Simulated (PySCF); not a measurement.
States of one metal complex from SC-NEVPT2 in the d shell, PySCF, above the ground state:

```
2S+1  degeneracy  energy / cm⁻¹  f (electric dipole)
   2           1              0                    –
   2           1           4500              2.4e-07
   2           1           4732              6.7e-07
   4           1          17634                    –
   4           1          18921                    –
   4           1          19200                    –
   4           1          22285                    –
   4           1          25065                    –
   4           1          25713                    –
   6           1          26238                    –
   2           1          27444              3.0e-06
   2           1          28141              3.0e-05
```

Task: Which of these complexes, all computed at model or optimised geometries, gave the data?
A. [Ru(H2O)6]3+ (d5, octahedral)
B. [Mo(NCH)4]3+ (d3, tetrahedral)
C. [V(CN)6]2- (d1, octahedral)
D. [Ti(NH2)4]- (d1, tetrahedral)

Result: A. [Ru(H2O)6]3+ (d5, octahedral) has 2T2g-like, then 2T2g-like at 4500, 2T2g-like at 4732 cm⁻¹ (NEVPT2). The others: [Ti(NH2)4]- (d1, tetrahedral) has 2B1 (from 2E), then 2A1 (from 2E) at 6941, 2E (from 2T2) at 11245 cm⁻¹ (NEVPT2); [Mo(NCH)4]3+ (d3, tetrahedral) has 2E, then 4T1 at 4015, 2T1 at 12785 cm⁻¹ (NEVPT2); [V(CN)6]2- (d1, octahedral) has 2T2g, then 2Eg at 41547 cm⁻¹ (NEVPT2).

The d shell alone is too small an active space for [Ru(H2O)6]3+ (an active orbital has only 0.70 squared overlap with the free ion's shell): its levels, fitted parameters, g values and moments show what this model gives and aren't sound predictions.

The d shell alone is too small an active space for [Mo(NCH)4]3+ (an active orbital has only 0.69 squared overlap with the free ion's shell): its levels, fitted parameters, g values and moments show what this model gives and aren't sound predictions.

The d shell alone is too small an active space for [V(CN)6]2- (an active orbital has only 0.61 squared overlap with the free ion's shell): its levels, fitted parameters, g values and moments show what this model gives and aren't sound predictions.

On [Ru(H2O)6]3+: NEVPT2 lifts 2T2g-like from 3589 to 4732 cm⁻¹; on the d shell alone such lifts tend to overshoot. NEVPT2 on the d shell alone tends to put d–d bands too high for such charged or covalently bound ions.

Run times: 4 timed runs behind this (inputs of 13 to 19 atoms) took 8.5 to 29 s of wall time each, on one thread of Arm Neoverse V1 or Arm Neoverse V2. The hosts were shared, so the times are rough.
